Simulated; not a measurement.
Someone meant to run HF/def2-SVP on CH$_{3}$O (SMILES C[O]), doublet, at a GFN2-xTB geometry.

Input for the program:
Input:
```yaml
crystal:
  periodic: [false, false, false]
  atoms:
    - {symbol: C, position_ang: [0.00737565, -0.54258092, -0.03551608]}
    - {symbol: O, position_ang: [-0.02399647, 0.76721111, 0.02617374]}
    - {symbol: H, position_ang: [1.05649778, -0.91275134, 0.04462160]}
    - {symbol: H, position_ang: [-0.43522191, -0.98812215, 0.88627883]}
    - {symbol: H, position_ang: [-0.47355799, -0.98132992, -0.92719387]}
basis:
  gaussian:
    orbitals: def2-SVP
hamiltonian:
  xc: hf
magnetization: {spin_polarized: true, initial_magnetization: 3}
```

Output, abridged:

```
Functional definition: HF
431 factors; integrals over basis functions are off by at most 1.3e-3 eV
mean field evaluation 1: about -3101.0467 eV, gradient 1.5e1 eV
mean field evaluation 2: about -3101.1182 eV, gradient 1.5e1 eV
mean field evaluation 4: about -3102.5181 eV, gradient 4.0e0 eV
mean field evaluation 8: about -3102.6962 eV, gradient 2.8e-1 eV
mean field evaluation 16: about -3102.7012 eV, gradient 6.5e-5 eV
mean field evaluation 32: about -3101.2133 eV, gradient 5.7e0 eV
mean field evaluation 64: about -3101.4135 eV, gradient 2.9e0 eV
a density is far from that of the atoms, so the factors are made again for it
451 factors; integrals over basis functions are off by at most 1.3e-3 eV
mean field evaluation 96: about -3102.7013 eV, gradient 2.4e-4 eV
mean field -3102.70126195 eV, -114.0221682901 hartree, gradient 2.2e-5 eV, S^2 3.791417; 0 other end points of the search recorded, 0 dependent functions left out
reference -3102.70126195 eV, -114.0221682901 hartree; 10, 7 occupied and 33, 36 virtual orbitals, 451 factors
Total energy: -3102.70126195 eV, -114.0221682901 hartree
```

Problem. What went wrong, and how is it mended?

Solution. 3 unpaired electrons were typed, another state of the same parity. The run ends without an error, but with the wrong result: -114.02217 Eh against -114.32824 Eh for the correct input (192.1 kcal/mol). Signs: <S^2> 3.79 in place of 0.76. Mend: 1.
```diff
   xc: hf
-magnetization: {spin_polarized: true, initial_magnetization: 3}
+magnetization: {spin_polarized: true, initial_magnetization: 1}
```
